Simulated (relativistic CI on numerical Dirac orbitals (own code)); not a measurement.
Radial Dirac CI calculation of Rg⁷¹⁺.

Command:

```sh
python run_levels.py task.json out
```

Input:

```
atom Rg  Z=111  charge=71  electrons=40
nucleus A=282  rms_radius_fm=7.8679
hamiltonian dirac-coulomb  breit=on  qed=on  c_scale=1
orbitals kli  potential=per-configuration
slater_scale 1
correlation none
mixing on
grid step=0.0125 r_max=2.1
scf mixing=0.4 start=green max_iterations=150 tolerance=2e-08 node_fill=0
configurations
  [Kr] 4d4
  [Kr] 4d3 4f
end
```

Output:

```
SCF 1: [Kr] 4d4
 iter      energy (Ha)   residual   last orbital (Ha)
    1    -41218.007373   9.59e+00   -286.19011
    2    -41478.991987   5.48e+00   -243.74507
    3    -41602.040953   2.26e-01   -195.11589
    4    -41602.235702   1.21e-01   -195.62258
    5    -41602.321466   1.61e-03   -194.65371
    6    -41602.321169   1.39e-04   -194.66665
    7    -41602.321131   1.21e-05   -194.66677
    8    -41602.321133   3.10e-07   -194.66668
    9    -41602.321133   1.91e-07   -194.66668
   10    -41602.321133   1.12e-09   -194.66668
SCF 2: [Kr] 4d3 4f
 iter      energy (Ha)   residual   last orbital (Ha)
    1    -41198.302863   9.59e+00   -276.17118
    2    -41461.351312   5.48e+00   -230.87450
    3    -41585.160585   2.33e-01   -179.96201
    4    -41585.388400   1.23e-01   -180.33503
    5    -41585.476906   1.91e-03   -179.30334
    6    -41585.476650   5.36e-04   -179.31892
    7    -41585.476534   8.62e-06   -179.32328
    8    -41585.476535   3.91e-07   -179.32318
    9    -41585.476535   2.37e-07   -179.32318
   10    -41585.476535   3.71e-10   -179.32319
orbital energies (Ha): 3p3/2 -424.2223  3d3/2 -398.8664  3d5/2 -382.4070  4s -251.2500  4p1/2 -243.7212  4p3/2 -211.9536  4d3/2 -200.3934  4d5/2 -194.6667
configuration averages (Ha): Dirac-Coulomb, Breit, QED
  4d4                         -41602.321133   73.360179   54.262232
  4d3 4f                      -41585.476535   73.237522   54.254371
levels: no., configuration, term, J, E (cm-1), weight
   1 4d4                    3P   0                0.0  0.62
   2 4d4                    5D   1          1164854.7  0.51
   3 4d4                    1G   4          1237644.2  0.28
   4 4d4                    1D   2          1263288.9  0.22
   5 4d4                    3F   3          1279197.1  0.32
   6 4d4                    5D   2          2376662.9  0.63
   7 4d4                    5D   0          2382887.7  0.68
   8 4d4                    3H   4          2402165.1  0.41
   9 4d4                    5D   3          2412990.1  0.46
  10 4d4                    3H   5          2432986.1  0.65
  11 4d4                    1I   6          2452324.6  0.58
  12 4d4                    3D   1          2468770.8  0.48
  13 4d4                    3F   3          2478261.9  0.45
  14 4d4                    3G   4          2489514.7  0.49
lowest total energy -41488.246995 Ha
end: converged
```

Against the reference input this run has: nuclear radius 7.8679 fm, node fill of the KLI weights 0. The reference run ends at -41538.539455 Ha with Breit and QED terms. With a changed speed of light or nuclear radius the levels are not those of the real ion, and the QED model is not rescaled.
